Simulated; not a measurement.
`B[SiH](F)CC` and `B[SiH](O)F` differ in one atom or group.

PBE0-D4/def2-TZVP geometries, multiplicity 1. Each molecule was computed in one conformer, which needn't be the lowest.

| property | `B[SiH](F)CC` |
| --- | --- |
| LUMO energy (B3LYP/def2-TZVPP) / eV | -2.73 |
| LUMO energy (PBE0/def2-TZVPP) / eV | -2.53 |
| HOMO–LUMO gap (B3LYP/def2-TZVPP) / eV | 5.10 |
| size of the dipole moment (B3LYP/def2-TZVPP) / D | 1.69 |
| size of the dipole moment (PBE/def2-TZVPP) / D | 1.66 |
| HOMO–LUMO gap (PBE0/def2-TZVPP) / eV | 5.49 |

What does the change do to each property? (An estimate is asked.)

The program gave:
```
                                        property  `B[SiH](O)F`  shift
             LUMO energy (B3LYP/def2-TZVPP) / eV         -2.95  -0.22
              LUMO energy (PBE0/def2-TZVPP) / eV         -2.74  -0.21
           HOMO–LUMO gap (B3LYP/def2-TZVPP) / eV          5.14   0.04
size of the dipole moment (B3LYP/def2-TZVPP) / D          1.85   0.16
  size of the dipole moment (PBE/def2-TZVPP) / D          1.75   0.09
            HOMO–LUMO gap (PBE0/def2-TZVPP) / eV          5.54   0.05
```

With PBE0 the HOMO falls by 0.26 eV and the LUMO falls by 0.21 eV, so the gap widens by about 0.05 eV. PBE moves the HOMO by -0.18 eV and ωB97M-V by -0.28 eV. Dipoles are sizes alone; their direction can turn.

B3LYP here is the variant with VWN-RPA as its local correlation; programs differ in this.

Wall times of runs on species here (8 to 13 atoms): PBE0-D4/def2-TZVPP single point (2 runs), 2.7 to 3 s each on 2 to 4 threads; wB97M-V/def2-TZVPP single point (2 runs), 11 s each on 2 to 4 threads; PBE0-D4/def2-TZVP relaxation (2 runs), 27 to 45 s each on 2 to 4 threads; PBE0-D4/def2-TZVP vibrational analysis, 92 s on 2 threads. They ran on Arm Neoverse V1 or Arm Neoverse V2. The hosts were shared with other jobs. The program was a development build.
